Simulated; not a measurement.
Question: Excited configurations of Pa III: one electron is placed in a higher orbital outside [Rn] 5f2. The ground configuration is [Rn] 5f2 6d1. All-electron calculation, Dirac Kohn-Sham, PBE, spin-unpolarised, spherical densities, point nucleus; open shells fill j = l - 1/2 first. Program: a radial shooting solver on a logarithmic mesh with Libxc functionals. Excitation = E - E(ground); binding = E(ion) - E, where the ion is the core of charge +3; n* = 3/sqrt(2 binding) in atomic units, and the quantum defect is n - n*.

outer orbital  excitation (eV)  binding (eV)     n*  quantum defect  eigenvalue (eV)  <r> (bohr)
6f5/2                   10.539         7.658  3.999           2.001           -6.108       6.093
7s1/2                   -0.150        18.347  2.583           4.417          -15.353       3.551
7p1/2                    3.680        14.517  2.904           4.096          -12.022       4.146
7f5/2                   13.093         5.104  4.898           2.102           -4.240       10.36

Estimate the row for 7d3/2.

Answer: excitation (eV) 9.283; binding (eV) 8.914; n* 3.706; quantum defect 3.294; eigenvalue (eV) -7.445; <r> (bohr) 6.205. The Delta-SCF ionisation energy is 18.197 eV (NIST Atomic Spectra Database: 18.6 eV, semi-empirical). Self-interaction in the functional shifts the binding energies and quantum defects, so they are the method's values and not measured ones. Spin polarisation and multiplet splitting are left out, so open shells lie too high by an amount that depends on their filling. A negative excitation energy means that this level of theory puts the configuration below the NIST ground configuration.

Beside tabulated values, note that spin-unpolarised runs miss the spin-polarisation part of the exchange energy of open shells.

Cost: 7 timed runs behind this needed 0.28 to 0.33 s of wall time each (median 0.31 s), on one thread (processor not recorded).
